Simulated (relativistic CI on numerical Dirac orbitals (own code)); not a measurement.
## Electric-dipole transitions in Ac⁴⁹⁺

Computed by Dirac-Coulomb-Breit CI, orbitals from a KLI potential per configuration, QED by a radiative potential, unscaled Slater integrals (own radial code, finite nucleus).

Configurations in the expansion (outside the closed core [Ar] 3d10): 4s2 4p6 4d4, 4s2 4p6 4d3 4f, 4s2 4p5 4d5, 4s 4p6 4d5, 4s 4p6 4d4 4f, 4s2 4p6 4d3 5s, 4s2 4p6 4d3 5d, 4s2 4p6 4d3 5g, 4p6 4d6, 4p5 4d7, 4s2 4p6 4d2 5s2, 4s2 4p6 4d 4f 5s2, 4s 4p6 4d2 4f 5s2, 4s2 4p6 4d 5s2 5d. Double excitations out of closed p, d and f shells are left out; levels of such configurations are missing from the list, as are those of other unlisted configurations, and high levels can miss mixing partners.

| λ vac (Å) | Lower | Upper | A (s⁻¹) | log gf | S velocity/length |
| --- | --- | --- | --- | --- | --- |
| 35.639 | 4s2 4p6 4d4 3P_0 [1] | 4s2 4p6 4d3 4f 3D°_1 [82] | 5.86e+12 | 0.52 | 0.70 |
| 35.675 | 4s2 4p6 4d4 5D_1 [2] | 4s2 4p6 4d3 4f 3P°_0 [182] | 4.20e+12 | -0.10 | 0.70 |
| 35.736 | 4s2 4p6 4d4 5D_1 [2] | 4s2 4p6 4d3 4f 3D°_2 [181] | 2.53e+12 | 0.38 | 0.72 |
| 35.814 | 4s2 4p6 4d4 5D_1 [2] | 4s2 4p6 4d3 4f 5P°_1 [180] | 4.91e+12 | 0.45 | 0.69 |
| 35.869 | 4s2 4p6 4d4 3F_4 [3] | 4s2 4p6 4d3 4f 3I°_5 [193] | 3.52e+12 | 0.87 | 0.72 |
| 36.011 | 4s2 4p6 4d4 5D_2 [4] | 4s2 4p5 4d5 3D°_1 [194] | 2.32e+12 | 0.13 | 0.69 |
| 36.019 | 4s2 4p6 4d4 3F_4 [3] | 4s2 4p5 4d5 3G°_4 [188] | 6.10e+11 | 0.03 | 0.68 |
| 36.041 | 4s2 4p6 4d4 5D_2 [4] | 4s2 4p6 4d3 4f 3P°_2 [192] | 1.03e+12 | 0.00 | 0.69 |
| 36.052 | 4s2 4p6 4d4 5D_2 [4] | 4s2 4p6 4d3 4f 3P°_1 [191] | 1.94e+12 | 0.06 | 0.72 |
| 36.080 | 4s2 4p6 4d4 3F_4 [3] | 4s2 4p6 4d3 4f 3G°_5 [187] | 1.59e+12 | 0.53 | 0.72 |
| 36.109 | 4s2 4p6 4d4 5D_2 [4] | 4s2 4p5 4d5 3D°_3 [190] | 8.68e+11 | 0.07 | 0.73 |
| 36.137 | 4s2 4p6 4d4 3F_4 [3] | 4s2 4p6 4d3 4f 3F°_4 [186] | 3.57e+12 | 0.80 | 0.70 |
| 36.477 | 4s2 4p6 4d4 3F_3 [5] | 4s2 4p6 4d3 4f 3F°_4 [186] | 1.07e+12 | 0.28 | 0.73 |
| 36.804 | 4s2 4p6 4d4 3F_3 [5] | 4s2 4p6 4d3 4f 3D°_2 [181] | 1.62e+12 | 0.22 | 0.68 |
| 37.107 | 4s2 4p6 4d4 5D_2 [4] | 4s2 4p6 4d3 4f 5D°_3 [171] | 6.51e+11 | -0.03 | 0.70 |
| 39.645 | 4s2 4p6 4d4 3F_4 [3] | 4s2 4p6 4d3 4f 3D°_3 [114] | 6.28e+11 | 0.02 | 0.63 |
| 41.684 | 4s2 4p6 4d4 3H_5 [10] | 4s2 4p5 4d5 3G°_4 [188] | 7.29e+11 | 0.23 | 0.63 |
| 42.040 | 4s2 4p6 4d4 1I_6 [11] | 4s2 4p6 4d3 4f 3G°_5 [187] | 5.67e+11 | 0.22 | 0.64 |
| 43.455 | 4s2 4p6 4d4 3F_4 [3] | 4s2 4p5 4d5 3F°_3 [72] | 4.79e+11 | -0.02 | 0.65 |
| 43.935 | 4s2 4p6 4d4 1I_6 [11] | 4s2 4p6 4d3 4f 3K°_7 [159] | 3.26e+11 | 0.15 | 0.68 |

Terms are leading LS components. Brackets give the number of a level in order of energy, since labels repeat. The list gives strong lines, with weight on those to low levels, among the lowest 200 of 2007 levels, so that lines to higher ones, which can be the strongest, are missing. Levels whose partners in the same complex of configurations lie outside the list can be far off, and so can their lines. Rates are taken at the computed energies, electric ones in the length gauge. A velocity-to-length ratio far from 1 marks an uncertain rate.

At this charge energies of transitions that change n are usually good to better than 1 %, and those within a shell (Δn = 0) to a few per cent.

LS names give the leading component of a level, which can be under half, so a name can repeat, a term be missing and a line seem to break the LS rules.

Run time: the run behind this took 2.3 s (wall time) on one thread of Arm Neoverse N1. The host was shared, so the time is rough.
